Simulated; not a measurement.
Results of a calculation; reference values are marked as such.
Th2+, 88 electrons, occupied as [Rn] 5f1 6d1 (the NIST ground configuration).

Code: a radial shooting solver on a logarithmic mesh with Libxc functionals. Model: Dirac Kohn-Sham, PBEsol, spin-unpolarised, spherical densities, finite nucleus; open shells fill j = l - 1/2 first; Fermi nuclear charge, rms radius 5.7848 fm.

Energy parts (eV):
| part | energy |
|---|---|
| total | -721506.14 |
| kinetic | 872371.31 |
| electron-nucleus | -1850968.55 |
| Hartree | 269406.07 |
| exchange-correlation | -12314.97 |

Orbitals (lengths in bohr, moments of r in powers of bohr; r(max) is where P^2 peaks):
orbital  occ.  eigenvalue (eV)    r(max)
1s1/2       2        -109637.4  0.008456
2s1/2       2        -20317.45   0.05022
2p1/2       2        -19597.59   0.03602
2p3/2       4        -16166.76   0.04470
3s1/2       2        -5096.892    0.1416
3p1/2       2        -4765.496    0.1312
3p3/2       4        -3979.816    0.1485
3d3/2       4        -3443.262    0.1144
3d5/2       6        -3281.936    0.1190
4s1/2       2        -1286.643    0.3156
4p1/2       2        -1137.619    0.3117
4p3/2       4        -935.0534    0.3456
4d3/2       4        -694.4192    0.3338
4d5/2       6        -656.9366    0.3437
4f5/2       6        -341.1778    0.2941
4f7/2       8        -331.6230    0.2984
5s1/2       2        -289.5540    0.6611
5p1/2       2        -232.6858    0.6820
5p3/2       4        -186.2631    0.7541
5d3/2       4        -102.8527    0.8227
5d5/2       6         -96.0623    0.8469
6s1/2       2         -55.4828     1.424
6p1/2       2         -39.4059     1.562
6p3/2       4         -31.8770     1.755
6d3/2       1         -13.9593     2.362
5f5/2       1         -13.7543     1.164
6d5/2       0         -13.3572     2.449
5f7/2       0         -13.1572     1.189

The highest occupied level is 5f5/2 at -13.754 eV. Summed over all electrons, <r^2> = 62.49 bohr^2, which gives a Langevin (diamagnetic) susceptibility term of -49.5 x 10^-6 cm^3/mol.

Run time: the run behind this took 0.25 s (wall time) on one thread (processor not recorded).
